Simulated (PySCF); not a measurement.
triangular [4]phenylene (C24H12), SMILES c1ccc2c(c3c4c5ccccc5c4c4c5c(c4c23)cccc5)c1. Atoms are numbered in the order given.

```xyz
36

C      3.0429     4.1196     0.0000
C      4.0449     3.1414     0.0000
C      3.7438     1.7612     0.0000
C      2.3998     1.4343     0.0000
C      1.3760     2.4337     0.0000
C      1.6703     3.7852     0.0000
C      0.3107     1.3897     0.0000
C     -0.9889     1.0245     0.0000
C     -2.4420     1.3611     0.0000
C     -3.3971     2.3616     0.0000
C     -4.7430     1.9323     0.0000
C     -5.0891     0.5754     0.0000
C     -4.1133    -0.4461     0.0000
C     -2.7956    -0.0253     0.0000
C     -1.3588    -0.4257     0.0000
C     -0.3928    -1.3687     0.0000
C      0.0423    -2.7954     0.0000
C     -0.3467    -4.1228     0.0000
C      0.6981    -5.0737     0.0000
C      2.0462    -4.6950     0.0000
C      2.4430    -3.3391     0.0000
C      1.4197    -2.4085     0.0000
C      1.0481    -0.9639     0.0000
C      1.3818     0.3442     0.0000
H      3.3339     5.1729     0.0000
H      5.0909     3.4578     0.0000
H      4.5382     1.0122     0.0000
H      0.9023     4.5613     0.0000
H     -3.1456     3.4241     0.0000
H     -5.5400     2.6799     0.0000
H     -6.1468     0.3008     0.0000
H     -4.4013    -1.4992     0.0000
H     -1.3925    -4.4363     0.0000
H      0.4491    -6.1377     0.0000
H      2.8129    -5.4737     0.0000
H      3.4990    -3.0620     0.0000
```
Charge 0, spin multiplicity 1.

The structure is a stationary point at B3LYP-D3(BJ)/def2-SVP.

Computed with PBE/def2-SVP in PySCF.

ESP charges are fitted to the potential on shells at 1.4 to 2.0 van der Waals radii. The fit is not symmetrised and fixes the buried carbons poorly, so its differences between equivalent atoms (0.00 to -0.10 e among the six central-ring carbons) are artefacts of the fit. Atomic charges (e):

```
atom  ESP fit    IAO  Mulliken  Löwdin  meta-Löwdin
----  -------  -----  --------  ------  -----------
C1      -0.13  -0.14      0.01   -0.02        -0.10
C2      -0.13  -0.14      0.01   -0.02        -0.10
C3      -0.19  -0.15     -0.07   -0.03        -0.12
C4       0.10   0.01      0.06    0.00         0.01
C5       0.12   0.01      0.06    0.00         0.01
C6      -0.20  -0.15     -0.07   -0.03        -0.12
C7      -0.07  -0.01      0.02   -0.01        -0.01
C8      -0.03  -0.01      0.02   -0.01        -0.01
C9       0.10   0.01      0.06    0.00         0.01
C10     -0.21  -0.15     -0.07   -0.03        -0.12
C11     -0.11  -0.14      0.01   -0.02        -0.10
C12     -0.12  -0.14      0.01   -0.02        -0.10
C13     -0.22  -0.15     -0.07   -0.03        -0.12
C14      0.13   0.01      0.06    0.00         0.01
C15     -0.07  -0.01      0.02   -0.01        -0.01
C16     -0.10  -0.01      0.02   -0.01        -0.01
C17      0.17   0.01      0.06    0.00         0.01
C18     -0.24  -0.15     -0.07   -0.03        -0.12
C19     -0.12  -0.14      0.01   -0.02        -0.10
C20     -0.12  -0.14      0.01   -0.02        -0.10
C21     -0.19  -0.15     -0.07   -0.03        -0.12
C22      0.06   0.01      0.06    0.00         0.01
C23      0.00  -0.01      0.02   -0.01        -0.01
C24     -0.07  -0.01      0.02   -0.01        -0.01
H25      0.13   0.15      0.00    0.03         0.11
H26      0.13   0.15      0.00    0.03         0.11
H27      0.15   0.15     -0.02    0.03         0.11
H28      0.15   0.15     -0.02    0.03         0.11
H29      0.15   0.15     -0.02    0.03         0.11
H30      0.12   0.15      0.00    0.03         0.11
H31      0.12   0.15      0.00    0.03         0.11
H32      0.15   0.15     -0.02    0.03         0.11
H33      0.16   0.15     -0.02    0.03         0.11
H34      0.13   0.15      0.00    0.03         0.11
H35      0.12   0.15      0.00    0.03         0.11
H36      0.15   0.15     -0.02    0.03         0.11
```

Task: Give the Mayer and Wiberg (Löwdin basis) orders of the bonds. (Estimate from the structure and the level; the computed values follow.)

Result: 
```json
[
 {"bond": "C1–C2", "Mayer": "1.42", "Wiberg": "1.49"},
 {"bond": "C2–C3", "Mayer": "1.30", "Wiberg": "1.41"},
 {"bond": "C3–C4", "Mayer": "1.41", "Wiberg": "1.47"},
 {"bond": "C4–C5", "Mayer": "1.20", "Wiberg": "1.24"},
 {"bond": "C1–C6", "Mayer": "1.30", "Wiberg": "1.41"},
 {"bond": "C5–C6", "Mayer": "1.41", "Wiberg": "1.47"},
 {"bond": "C5–C7", "Mayer": "0.93", "Wiberg": "1.06"},
 {"bond": "C7–C8", "Mayer": "1.55", "Wiberg": "1.64"},
 {"bond": "C8–C9", "Mayer": "0.93", "Wiberg": "1.06"},
 {"bond": "C9–C10", "Mayer": "1.41", "Wiberg": "1.47"},
 {"bond": "C10–C11", "Mayer": "1.30", "Wiberg": "1.41"},
 {"bond": "C11–C12", "Mayer": "1.42", "Wiberg": "1.49"},
 {"bond": "C12–C13", "Mayer": "1.30", "Wiberg": "1.41"},
 {"bond": "C9–C14", "Mayer": "1.20", "Wiberg": "1.24"},
 {"bond": "C13–C14", "Mayer": "1.41", "Wiberg": "1.47"},
 {"bond": "C8–C15", "Mayer": "1.02", "Wiberg": "1.05"},
 {"bond": "C14–C15", "Mayer": "0.93", "Wiberg": "1.06"},
 {"bond": "C15–C16", "Mayer": "1.55", "Wiberg": "1.64"},
 {"bond": "C16–C17", "Mayer": "0.93", "Wiberg": "1.06"},
 {"bond": "C17–C18", "Mayer": "1.41", "Wiberg": "1.47"},
 {"bond": "C18–C19", "Mayer": "1.30", "Wiberg": "1.41"},
 {"bond": "C19–C20", "Mayer": "1.42", "Wiberg": "1.49"},
 {"bond": "C20–C21", "Mayer": "1.30", "Wiberg": "1.41"},
 {"bond": "C17–C22", "Mayer": "1.20", "Wiberg": "1.24"},
 {"bond": "C21–C22", "Mayer": "1.41", "Wiberg": "1.47"},
 {"bond": "C16–C23", "Mayer": "1.02", "Wiberg": "1.05"},
 {"bond": "C22–C23", "Mayer": "0.93", "Wiberg": "1.06"},
 {"bond": "C4–C24", "Mayer": "0.93", "Wiberg": "1.06"},
 {"bond": "C7–C24", "Mayer": "1.02", "Wiberg": "1.05"},
 {"bond": "C23–C24", "Mayer": "1.55", "Wiberg": "1.64"},
 {"bond": "C1–H25", "Mayer": "0.97", "Wiberg": "0.93"},
 {"bond": "C2–H26", "Mayer": "0.97", "Wiberg": "0.93"},
 {"bond": "C3–H27", "Mayer": "1.00", "Wiberg": "0.93"},
 {"bond": "C6–H28", "Mayer": "1.00", "Wiberg": "0.93"},
 {"bond": "C10–H29", "Mayer": "1.00", "Wiberg": "0.93"},
 {"bond": "C11–H30", "Mayer": "0.97", "Wiberg": "0.93"},
 {"bond": "C12–H31", "Mayer": "0.97", "Wiberg": "0.93"},
 {"bond": "C13–H32", "Mayer": "1.00", "Wiberg": "0.93"},
 {"bond": "C18–H33", "Mayer": "1.00", "Wiberg": "0.93"},
 {"bond": "C19–H34", "Mayer": "0.97", "Wiberg": "0.93"},
 {"bond": "C20–H35", "Mayer": "0.97", "Wiberg": "0.93"},
 {"bond": "C21–H36", "Mayer": "1.00", "Wiberg": "0.93"}
]
```
